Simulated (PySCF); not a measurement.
Geometry (Å), atoms numbered from 1 in this order:
```xyz
24

Al    0.2321    1.0174    1.4963
C    -0.9563    2.5405    1.8555
C     1.7344    0.4423    2.6271
P    -1.0735   -0.9604    0.8164
Al   -0.2616   -1.0068   -1.5123
C     1.0119   -2.4891   -1.7233
C    -1.7313   -0.5565   -2.7368
P     0.9627    1.0321   -0.8592
H    -0.3869    3.4832    1.9193
H    -1.4837    2.4118    2.8161
H    -1.7245    2.6737    1.0762
H     1.3916    0.1799    3.6424
H     2.2586   -0.4388    2.2214
H     2.4813    1.2474    2.7325
H    -0.8351   -2.1318    1.5774
H    -2.4774   -0.8418    0.9688
H     0.4905   -3.4605   -1.7602
H     1.5845   -2.3899   -2.6612
H     1.7417   -2.5396   -0.8985
H    -2.3107    0.3179   -2.3978
H    -2.4367   -1.3995   -2.8318
H    -1.3563   -0.3288   -3.7489
H     2.3638    1.0000   -1.0677
H     0.6235    2.1969   -1.5917
```

Theory: geometry: PBE0-D3(BJ)/def2-SVP, shieldings: GIAO B3LYP/pcSseg-1 (pcSseg-2 on Al), in PySCF 2.14 (no relativistic terms, one conformer, in vacuum, rapidly exchanging positions averaged).

References, each an isolated molecule treated in the same way: TMS for 13C (σref 179.24) and 1H (σref 31.38); 27Al (σref 571.15) vs [Al(H2O)6]3+; H3PO4 for 31P (σref 297.42).

```
                                         atoms  nucleus  count  δ (ppm)
H9/H10/H11/H12/H13/H14/H17/H18/H19/H20/H21/H22       1H     12        ?
                               H15/H16/H23/H24       1H      4     2.31
                                       Al1/Al5     27Al      2    185.6
                                   C2/C3/C6/C7      13C      4        ?
                                         P4/P8      31P      2   -224.2
```

Fill in the missing shifts.

Results:


- C2/C3/C6/C7: -9.1 ppm, carbon bonded to Al, 3 H
- H9/H10/H11/H12/H13/H14/H17/H18/H19/H20/H21/H22: -0.40 ppm, hydrogen on a carbon bonded to Al

Shifts are as computed, not scaled to solution data. Of 1313 compounds with measured shifts, 239 miss one by over three times the rms of a fit or turn the order of signals round; such compounds aren't used in these exercises. Experimental scales use liquid or dissolved standards, which lie at an offset from isolated H3PO4.

The B3LYP/pcSseg-1 Al:pcSseg-2 NMR shielding run behind this (24 atoms in its input) took 24 s of wall time on 2 threads of AMD EPYC 9R45, with a peak memory of 2.2 GiB. The host was shared with other jobs.
